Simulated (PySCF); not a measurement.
Input for PySCF:
```python
from pyscf import gto, scf, dft

mol = gto.M(
    atom='''
Br   -0.00000000   -0.00000000   -1.52077587
Br    0.00000000    0.00000000    1.52077587
''',
    basis='6-31g*',
    charge=-1,
    spin=1,
    verbose=4,
)

mf = dft.UKS(mol)
mf.xc = 'wb97m_v'
mf = mf.density_fit(auxbasis='def2-universal-jkfit')
mf.kernel()
```

Task: What is the computed number of basis functions (DF-WB97M-V/6-31G* (PySCF))?

Result: 64

Task: Estimate the <S^2> that DF-WB97M-V/6-31G* returns for this input.

Result: 0.754

Task: Estimate the total energy that DF-WB97M-V/6-31G* returns for this input.

Result: -5147.487570 Ha

Task: Estimate the nuclear repulsion energy that DF-WB97M-V/6-31G* returns for this input.

Result: 213.1287 Eh

These values belong to the state on which the SCF converged, which isn't shown to be the lowest.

Task: Roughly what does it cost on one core?

Result: very roughly 30 core-seconds.
